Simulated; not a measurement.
All values below come from frozen-core CCSD(T)/cc-pVTZ // PBE-D3(BJ)/def2-TZVP. The geometry is that of the parent before the electron was removed.

Input:
```yaml
crystal:
  periodic: [false, false, false]
  atoms:
    - { symbol: B, position_ang: [-1.41392, -0.051957, 0.814189] }
    - { symbol: O, position_ang: [-0.473316, -0.674457, 0.017117] }
    - { symbol: C, position_ang: [0.738615, -0.218373, -0.170273] }
    - { symbol: C, position_ang: [1.872823, 0.130745, -0.397639] }
    - { symbol: H, position_ang: [-2.469022, -0.612951, 0.868016] }
    - { symbol: H, position_ang: [-1.127782, 0.966424, 1.377778] }
    - { symbol: H, position_ang: [2.87261, 0.460574, -0.583017] }
basis:
  gaussian: { orbitals: cc-pVTZ }
correlation:
  method: ccsd_t
total_charge: 1
magnetization:
  spin_polarized: true
  initial_magnetization: 1
```

Output:

```
WARN dft: RAYON_NUM_THREADS=2 ignored (pool sized by the plan → 2); use --threads N
Functional definition: HF
946 factors; integrals over basis functions are off by at most 7.7e-4 eV
mean field evaluation 1: about -4799.1273 eV, gradient 3.5e1 eV
mean field evaluation 2: about -4799.1348 eV, gradient 3.5e1 eV
mean field evaluation 4: about -4806.3177 eV, gradient 6.0e0 eV
mean field evaluation 8: about -4808.0458 eV, gradient 1.6e0 eV
mean field evaluation 16: about -4808.1067 eV, gradient 1.8e-2 eV
mean field evaluation 32: about -4808.2679 eV, gradient 1.6e-1 eV
mean field evaluation 64: about -4808.1067 eV, gradient 4.4e-4 eV
mean field evaluation 96: about -4808.2729 eV, gradient 7.9e-2 eV
mean field evaluation 128: about -4808.1845 eV, gradient 1.2e0 eV
mean field evaluation 160: about -4808.1064 eV, gradient 5.4e-2 eV
mean field evaluation 192: about -4808.2754 eV, gradient 1.3e-3 eV
mean field evaluation 224: about -4802.1371 eV, gradient 1.5e0 eV
mean field evaluation 256: about -4801.9343 eV, gradient 2.4e-1 eV
mean field evaluation 288: about -4801.4919 eV, gradient 7.9e0 eV
mean field evaluation 320: about -4800.6236 eV, gradient 1.7e1 eV
mean field evaluation 352: about -4801.9008 eV, gradient 9.9e-3 eV
mean field evaluation 384: about -4798.2834 eV, gradient 2.2e1 eV
mean field evaluation 416: about -4799.7863 eV, gradient 1.5e1 eV
mean field evaluation 448: about -4805.0595 eV, gradient 1.4e0 eV
mean field -4808.27544444 eV, -176.7008634170 hartree, gradient 1.6e-6 eV, S^2 0.762332; 7 other end points of the search recorded, 0 dependent functions left out
determinant -4808.27544444 eV, -176.7008634170 hartree, with singles and doubles -4824.91629470 eV, -177.3124033845 hartree
determinant -4808.10669865 eV, -176.6946621237 hartree, with singles and doubles -4824.73281242 eV, -177.3056605351 hartree
determinant -4808.27544444 eV, -176.7008634170 hartree, with singles and doubles -4824.74312788 eV, -177.3060396214 hartree
determinant -4808.10669865 eV, -176.6946621237 hartree, with singles and doubles -4824.56869338 eV, -177.2996292716 hartree
4 core orbitals not correlated
reference -4808.27544444 eV, -176.7008634170 hartree; 10, 9 occupied and 148, 149 virtual orbitals, 946 factors
second order -15.63741981 eV of doubles, -0.00000000 eV of singles
cycle   1  -16.46768609 eV  change   -2.6e-6 eV  update   3.9e-6
perturbative correction -0.71173179 eV, -0.0261556609 hartree
Total energy: -4825.45486232 eV, -177.3321953793 hartree
```

Cost: about 12 core-minutes (a rough figure).
